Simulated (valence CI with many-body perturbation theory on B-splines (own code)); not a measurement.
Results of a calculation; reference values are marked as such.
**A CI+MBPT run for Bh XLIV**

Level of theory: valence CI with perturbative core correlation (CI+MBPT): four valence electrons over a frozen Dirac-Fock core [Kr] 4d10 4f14, a basis of 11 s, 11 p, 10 d, 8 f, 5 g, 2 h functions for each j, with the one-electron correlation potential Σ1 (screened to all orders), the two-electron term Σ2, the three-electron term Σ3, Breit, model QED; selected single and double excitations, second order for the rest, scaled by the run's own slope (own B-spline code, finite nucleus).

Command, and the settings that its task file holds:

```sh
python run_cv.py task.json out
```

```
atom Bh  Z=107  mass_number=270  rms_radius_fm=5.9733
core [Kr] 4d10 4f14
valence 5s2 5p2
avg = 1
basis = M
breit = 1
cap = 32000
capref = 2000
cscale = 1
de = 0.0
dress = 0
eps = 2e-08
extrap = 1
h = 0.27
hh = 1
l2 = 3
lcore = 6
maxit = 60
n2 = 5
natural = 1
nlev = 150
nno = [5, 5, 5, 4, 2, 1]
nroot = 36
nsp = [6, 6, 5, 4, 3, 1]
pt2 = 1
qed = 1
rpa = 1
s1 = 1
s2 = 1
s3 = 1
screen = 1
tol = 2e-05
whole = 1
```

(1) Roughly how long does this run take on one core of Arm Neoverse N1, and how much memory?

Log. The first blocks belong to the next ion, which gives the ionisation energy. Fields: 2J, parity (1 odd), roots, reference size, generating configurations, candidates as configurations/state functions, variational space P, stored matrix elements, Davidson steps; e2 is the range of second-order energies in hartree. The first line gives the box (bohr), its intervals, the orbitals and the steps of their self-consistent field. Window is the range of levels sought, series limit the energy at which the first omitted orbital would enter, core excitation an estimate of the first excitation out of the core, left out the lowest levels not solved, and shifts from estimates the range by which levels moved from their first estimate, all in cm⁻¹.

```
rmax 6.4 intervals 59 orbitals 83 references ['5s2 5p2', '5s 5p3', '5s2 5p 5d', '5s2 5p 5f', '5s 5p2 5d'] scf 4 t 2.8
2J=1 par=1 roots 2 ref 33 generators 3 cand 4469/6640 P 1841/2728 nnz 1.4e+06 it 5
2J=1 par=1 roots 2 ref 33 generators 8 cand 5343/8384 P 2373/3580 nnz 2.3e+06 it 4
   second order: generators 12 cand 7522/11464 e2 -0.00001 -0.00000
reference levels 1328, estimated 13, window 2664041 1/cm; series limit 10842137, core excitation 3330051
2J=0 par=0 roots 2 ref 46 generators 5 cand 10916/17761 P 2609/3653 nnz 1.8e+06 it 4
2J=0 par=0 roots 2 ref 46 generators 8 cand 14267/24426 P 3354/4815 nnz 2.8e+06 it 4
   second order: generators 12 cand 25002/49301 e2 -0.00003 -0.00001
2J=2 par=0 roots 2 ref 102 generators 3 cand 9853/34935 P 2113/6396 nnz 5.1e+06 it 4
2J=2 par=0 roots 2 ref 102 generators 9 cand 22636/105036 P 4207/13289 nnz 2e+07 it 5
   second order: generators 14 cand 27853/133997 e2 -0.00005 -0.00004
2J=4 par=0 roots 2 ref 148 generators 5 cand 15966/80949 P 2064/6397 nnz 5.6e+06 it 4
2J=4 par=0 roots 2 ref 148 generators 11 cand 21161/114130 P 4047/13830 nnz 2.6e+07 it 5
   second order: generators 20 cand 31457/215180 e2 -0.00006 -0.00005
2J=4 par=1 roots 2 ref 150 generators 4 cand 14387/59627 P 1898/6396 nnz 4.9e+06 it 4
2J=4 par=1 roots 2 ref 150 generators 10 cand 22769/126062 P 4607/16932 nnz 3.2e+07 it 5
   second order: generators 15 cand 26085/164357 e2 -0.00007 -0.00005
2J=2 par=1 roots 2 ref 115 generators 3 cand 9699/29326 P 2476/6400 nnz 4.8e+06 it 4
2J=2 par=1 roots 2 ref 115 generators 11 cand 23843/108984 P 4826/14097 nnz 2.1e+07 it 5
   second order: generators 16 cand 27368/137527 e2 -0.00005 -0.00005
left out: unestimated 3900448, estimated 3135467, shifts from estimates 0 to 44
operators 13.2
```

The Davidson iterations converged.

No measured spectrum was set against this ion. As an estimate, large intervals hold to a few tenths of a per cent, small ones and those within an open d or f shell to about a per cent. The list stops below the first excitations out of the core. The start configuration was taken from a lighter ion of the sequence.

| Quantity | Value |
| --- | --- |
| Valence energy | -295.3846 hartree |
| Ionisation energy | 1886.9 eV |
| Reference configurations for the orbitals | 5s2 5p2, 5s 5p3, 5s2 5p 5d, 5s2 5p 5f, 5s 5p2 5d |
| Radial orbitals | 83 |
| Box radius | 6.361 bohr |
| Largest variational space | 16932 |
| Lowest levels | (5s^2 5p1/2^2) J=0 0.00, (5s^2 5p1/2 5p3/2) J=1 193.78, (5s^2 5p1/2 5p3/2) J=2 197.07, (5s 5p1/2^2 5p3/2) J=2 294.20, (5s 5p1/2^2 5p3/2) J=1 305.26 eV |

Levels are named by their leading jj configuration (3d3/2^4 stands for four electrons in 3d with j = 3/2), which in mixed levels can hold well under half, so a name can repeat and another be missing.

Results:

(1) 2.5 min on 1 thread of Arm Neoverse N1 (shared host), peak memory 0.68 GiB.
